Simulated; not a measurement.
Ts, 117 electrons, occupied as [Rn] 5f14 6d9 7s2 7p6 (a chosen configuration; the ground configuration is not known). Method: scalar-relativistic Kohn-Sham, PBE, spin-polarised, spherical densities, finite nucleus; open shells are filled with parallel spins first (spin-orbit coupling, left out, can overturn this in heavy ions); Fermi nuclear charge, rms radius 6.13 fm (estimated from 0.836 A^(1/3) + 0.57 fm); computed with a radial shooting solver on a logarithmic mesh with Libxc functionals. Some entries of the table are withheld. Estimate them.

orbital,occ.,eigenvalue (eV),<r> (bohr),r(max) (bohr)
1s up,1,-217281.7,0.008966,0.004617
1s down,1,-217281.7,0.008966,0.004617
2s up,1,-45279.27,0.03774,0.03127
2s down,1,-45279.20,0.03774,0.03127
2p up,3,-32827.04,0.03921,0.02996
2p down,3,-32826.98,0.03921,0.02996
3s up,1,-12283.04,0.09922,0.09150
3s down,1,-12283.01,0.09922,0.09150
3p up,3,-8982.746,0.1105,0.1018
3p down,3,-8982.717,0.1105,0.1018
3d up,5,-7167.083,0.1026,0.08482
3d down,5,-7167.034,0.1026,0.08482
4s up,1,-3603.429,0.2115,0.2033
4s down,1,-3603.373,0.2115,0.2033
4p up,3,-2538.002,0.2416,0.2319
4p down,3,-2537.955,0.2416,0.2319
4d up,5,-1848.833,0.2499,0.2351
4d down,5,-1848.776,0.2499,0.2351
4f up,7,-1233.724,0.2361,0.1973
4f down,7,-1233.668,0.2361,0.1973
5s up,1,-990.0103,0.4142,0.4031
5s down,1,-989.8875,0.4142,0.4031
5p up,3,-631.2298,0.4853,0.4683
5p down,3,-631.1225,0.4853,0.4683
5d up,5,-375.5910,0.5439,0.5135
5d down,5,-375.4860,0.5438,0.5136
6s up,1,-210.8984,0.8209,0.7830
6s down,1,-210.5506,0.8202,0.7826
5f up,7,-145.0676,0.6248,0.5553
5f down,7,-144.9096,0.6244,0.5553
6p up,3,(1),1.021,(2)
6p down,3,(3),1.020,(4)
6d up,5,-34.8901,1.328,1.172
6d down,4,-34.1974,1.331,1.172
7s up,1,-26.8540,1.830,1.653
7s down,1,-26.4298,1.839,1.657
7p up,3,-7.1043,2.725,2.297
7p down,3,-6.9886,2.743,2.310

Answer. 
(1) 6p up eigenvalue (eV): -107.6245
(2) 6p up r(max) (bohr): 0.9529
(3) 6p down eigenvalue (eV): -107.0033
(4) 6p down r(max) (bohr): 0.9520

The run behind this took 0.38 s (wall time) on one thread (processor not recorded).
